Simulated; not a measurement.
Reactions of CH₄OSeSi (`O=C([SiH3])[SeH]`).

Gas-phase electronic energies from the program, PBE0-D4/def2-TZVP geometries. CCSD(T)/CBS is the MP2 limit (def2-TZVPP, def2-QZVPP) plus CCSD(T) − MP2 in def2-TZVPP, frozen cores. This one scheme is used for every species. For Se outer-core shells are correlated without core-valence functions, which leaves a few kJ/mol of doubt a bond. Scalar relativity is left out up to krypton. One conformer a species, not always the lowest. Close contacts that the SMILES don't draw, and that count in the energies: H···Al 2.00 Å in `N[SiH2][AlH][S][SiH3]`.

(1) Order these by ΔE at CCSD(T)/CBS, lowest first. (Best estimate.)
A. `O=C([SiH3])[SeH]` + `NB(O)O[SiH3]` → `NB(O)[SeH]` + `O=C([SiH3])O[SiH3]`
B. `O=C([SiH3])[SeH]` + H₂ → `O=C[SeH]` + SiH₄
C. `O=C([SiH3])[SeH]` + `O[SiH2][SiH3]` → `[SiH3]O[SiH2][SiH3]` + `O=C[SeH]`
D. `O=C([SiH3])[SeH]` + `C=C=C(N)F` → `C=C=C(F)N[SiH3]` + `O=C[SeH]`
E. `O=C([SiH3])[SeH]` + `C#COC=C` → `C#C[SeH]` + `C=COC(=O)[SiH3]`
F. `O=C([SiH3])[SeH]` + `N[SiH2][AlH][S][SiH3]` → `N[SiH2][AlH][SeH]` + `O=C([SiH3])S[SiH3]`

Largest T1 diagnostic: 0.017, for `O=C([SiH3])S[SiH3]`.

Answers

(1) C (-112.0 kJ/mol), E (-79.1 kJ/mol), D (-57.3 kJ/mol), B (-26.7 kJ/mol), F (-6.4 kJ/mol), A (+48.8 kJ/mol).

Wall times of runs on species here: CCSD(T)/def2-TZVPP single point (17 runs), 0.1 s to 5.9 min each. They ran on 2 to 4 threads of various AMD EPYC, Arm Neoverse and Intel Xeon processors (where recorded), plus one NVIDIA H100 GPU for one of the runs. Some shared hosts and GPUs; development build.
